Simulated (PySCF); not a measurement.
Method: PBE-D3(BJ)/def2-TZVP // B3LYP-D3(BJ)/def2-TZVP run with PySCF.

```python
import json, numpy as np
from pyscf import gto, dft
from fastk import lowrank_exchange
atoms = """
C     -0.806585    -0.134996     0.045458
Si     1.002187     0.269196     0.372541
H     -0.952792    -0.409686    -1.003157
H     -1.137672    -0.970643     0.663564
H     -1.443704     0.723474     0.262459
H      1.459130     1.424298    -0.445479
H      1.879435    -0.901644     0.104616
"""
def scf(charge, spin, dm0=None):
    mol = gto.M(atom=atoms, basis='def2-tzvp', ecp={}, charge=charge, spin=spin, verbose=4, max_memory=3780)
    mf = dft.KS(mol, xc='pbe').density_fit(auxbasis="def2-universal-jkfit")
    mf.disp = 'd3bj'
    mf.grids.level = 3
    mf.conv_tol = 1e-8
    mf.max_cycle = 60
    mf.kernel(dm0)
    if not mf.converged:
        mf = mf.newton().run(mf.mo_coeff, mf.mo_occ).undo_soscf()
    return mf
mf = scf(0, 1)
lowrank_exchange(mf)  # same exchange matrices as the stock routine, built faster for response steps
mo, _, stable, _ = mf.stability(return_status=True)
if not stable:
    mf.kernel(mf.make_rdm1(mo, mf.mo_occ))
e, occ = np.ravel(mf.mo_energy), np.ravel(mf.mo_occ)
ev = 27.211386245988
occupied, empty = np.sort(e[occ > 0]) * ev, np.sort(e[occ == 0]) * ev
print("highest occupied levels (eV):", np.round(occupied[-6:], 3))
print("lowest empty levels (eV):", np.round(empty[:6], 3))
res = dict(converged=bool(mf.converged), energy=mf.e_tot, dispersion=float(mf.get_dispersion()) if mf.do_disp() else 0.0, nlc=bool(mf.do_nlc()), nao=mf.mol.nao, cycles=mf.cycles,
           occupied=occupied[-8:].tolist(), empty=empty[:8].tolist(), dipole=mf.dip_moment().tolist(), s2=float(mf.spin_square()[0]),
           mulliken=mf.mulliken_pop(verbose=3)[1].tolist(), meta_lowdin=mf.mulliken_meta(verbose=3)[1].tolist())
res["spin_pop"] = mf.mulliken_spin_pop(verbose=3)[1].tolist()
json.dump(res, open("result.json", "w"))
```

Output (fastk is a local helper that only speeds up exchange builds; the second block of atomic charges is the meta-Löwdin one):

```
nuclear repulsion = 55.5990701576715
number of shells = 44
number of NR pGTOs = 149
number of NR cGTOs = 98
basis = def2-tzvp
ecp = {}

******** <class 'pyscf.df.df_jk.DFUKS'> ********
method = DFUKS
initial guess = minao
damping factor = 0
level_shift factor = 0
DIIS = <class 'pyscf.scf.diis.CDIIS'>
diis_start_cycle = 1
diis_space = 8
diis_damp = 0
SCF conv_tol = 1e-08
SCF conv_tol_grad = None
SCF max_cycles = 60
direct_scf = False
number electrons alpha = 13  beta = 12
XC library pyscf.dft.libxc version 7.1.2
    S. Lehtola, C. Steigemann, M. J. T. Oliveira, and M. A. L. Marques,  SoftwareX 7, 1–5 (2018)
XC functionals = pbe
    J. P. Perdew, K. Burke, and M. Ernzerhof,  Phys. Rev. Lett. 77, 3865 (1996)
    J. P. Perdew, K. Burke, and M. Ernzerhof,  Phys. Rev. Lett. 78, 1396 (1997)
    J. P. Perdew, K. Burke, and M. Ernzerhof,  Phys. Rev. Lett. 77, 3865 (1996)
    J. P. Perdew, K. Burke, and M. Ernzerhof,  Phys. Rev. Lett. 78, 1396 (1997)
radial grids:
    Treutler-Ahlrichs [JCP 102, 346 (1995); DOI:10.1063/1.469408] (M4) radial grids

becke partition: Becke, JCP 88, 2547 (1988); DOI:10.1063/1.454033
grids dens level: 3
symmetrized grids: False
small_rho_cutoff = 0
tot grids = 82344
Calc dispersion correction with DFTD3.
Parameters: xc=pbe, version=d3bj, atm=False
init E= -330.197752366216
  alpha nocc = 13  HOMO = -0.174358311008032  LUMO = -0.0285474360382167
  beta  nocc = 12  HOMO = -0.347185160544107  LUMO = -0.174358311008039

WARN: HOMO -0.174358311008032 >= LUMO -0.174358311008039

cycle= 1 E= -330.314008879283  delta_E= -0.116  |g|= 0.316  |ddm|=  1.3
  alpha nocc = 13  HOMO = -0.163108603062724  LUMO = 0.0277919360819681
  beta  nocc = 12  HOMO = -0.218262066488389  LUMO = -0.104843912194017
  HOMO = -0.163108603063  LUMO = -0.104843912194  gap/eV = 1.58546
cycle= 2 E= -330.224605766103  delta_E= 0.0894  |g|= 0.496  |ddm|= 0.553
  alpha nocc = 13  HOMO = -0.173604922239441  LUMO = 0.00549077053446823
  beta  nocc = 12  HOMO = -0.285331180577922  LUMO = -0.111799626566704
  HOMO = -0.173604922239  LUMO = -0.111799626567  gap/eV = 1.68181
cycle= 3 E= -330.364467882766  delta_E= -0.14  |g|= 0.0391  |ddm|= 0.383
  alpha nocc = 13  HOMO = -0.177456914855856  LUMO = 0.00519628542702577
  beta  nocc = 12  HOMO = -0.29125718390314  LUMO = -0.112942486273116
  HOMO = -0.177456914856  LUMO = -0.112942486273  gap/eV = 1.75553
cycle= 4 E= -330.365540386208  delta_E= -0.00107  |g|= 0.00784  |ddm|= 0.0494
  alpha nocc = 13  HOMO = -0.17780646121286  LUMO = 0.00530016347404683
  beta  nocc = 12  HOMO = -0.291402160884182  LUMO = -0.111883601003104
  HOMO = -0.177806461213  LUMO = -0.111883601003  gap/eV = 1.79385
cycle= 5 E= -330.365589717951  delta_E= -4.93e-05  |g|= 0.00207  |ddm|= 0.0117
  alpha nocc = 13  HOMO = -0.177330743364465  LUMO = 0.00547041055593311
  beta  nocc = 12  HOMO = -0.291086231427573  LUMO = -0.111238141931171
  HOMO = -0.177330743364  LUMO = -0.111238141931  gap/eV = 1.79847
cycle= 6 E= -330.365592909729  delta_E= -3.19e-06  |g|= 0.000622  |ddm|= 0.00301
  alpha nocc = 13  HOMO = -0.177470513007808  LUMO = 0.00545236572720498
  beta  nocc = 12  HOMO = -0.291127880950996  LUMO = -0.111283186861606
  HOMO = -0.177470513008  LUMO = -0.111283186862  gap/eV = 1.80105
cycle= 7 E= -330.365593187036  delta_E= -2.77e-07  |g|= 0.000114  |ddm|= 0.000766
  alpha nocc = 13  HOMO = -0.177462748291614  LUMO = 0.00545887839489367
  beta  nocc = 12  HOMO = -0.291122903076917  LUMO = -0.111255850861877
  HOMO = -0.177462748292  LUMO = -0.111255850862  gap/eV = 1.80158
cycle= 8 E= -330.36559319439  delta_E= -7.35e-09  |g|= 2.65e-05  |ddm|= 0.000137
  alpha nocc = 13  HOMO = -0.177471730330865  LUMO = 0.00545532203524246
  beta  nocc = 12  HOMO = -0.291132977282236  LUMO = -0.111263165231055
  HOMO = -0.177471730331  LUMO = -0.111263165231  gap/eV = 1.80163
Extra cycle  E= -330.36559319462  delta_E= -2.3e-10  |g|= 2.45e-05  |ddm|= 6.47e-05
converged SCF energy = -330.36559319462  <S^2> = 0.7524553  2S+1 = 2.0024538
uhf_internal: lowest eigs of H = [0.46609525 0.48610828 0.49019883]
<class 'pyscf.df.df_jk.DFUKS'> wavefunction is stable in the internal stability analysis
highest occupied levels (eV): [-9.976 -8.184 -8.054 -8.029 -7.922 -4.829]
lowest empty levels (eV): [-3.028 -0.143  0.148  0.763  0.902  1.266]
Calc dispersion correction with DFTD3.
Parameters: xc=pbe, version=d3bj, atm=False
Dipole moment(X, Y, Z, Debye): -0.90570, -0.20418, -0.17119
 ** Mulliken atomic charges   ( Nelec_alpha | Nelec_beta ) **
charge of  0C =     -0.45588  (     3.23154      3.22435 )
charge of  1Si =      0.06023  (     7.44279      6.49698 )
charge of  2H =      0.14283  (     0.43977      0.41740 )
charge of  3H =      0.13970  (     0.43043      0.42988 )
charge of  4H =      0.13970  (     0.43042      0.42988 )
charge of  5H =     -0.01328  (     0.51252      0.50076 )
charge of  6H =     -0.01329  (     0.51253      0.50076 )
 ** Mulliken pop alpha/beta on meta-lowdin orthogonal AOs **
 ** Mulliken atomic charges   ( Nelec_alpha | Nelec_beta ) **
charge of  0C =     -0.58089  (     3.29406      3.28683 )
charge of  1Si =      0.30954  (     7.32319      6.36727 )
charge of  2H =      0.13941  (     0.44463      0.41596 )
charge of  3H =      0.13878  (     0.43068      0.43054 )
charge of  4H =      0.13878  (     0.43068      0.43054 )
charge of  5H =     -0.07281  (     0.53838      0.53443 )
charge of  6H =     -0.07281  (     0.53838      0.53443 )
 ** Mulliken Spin Density (per atom)  **
spin density of  0 C =      0.00719
spin density of  1 Si =      0.94581
spin density of  2 H =      0.02237
spin density of  3 H =      0.00055
spin density of  4 H =      0.00055
spin density of  5 H =      0.01177
spin density of  6 H =      0.01177
```

Cost: roughly 2.0 core-minutes.
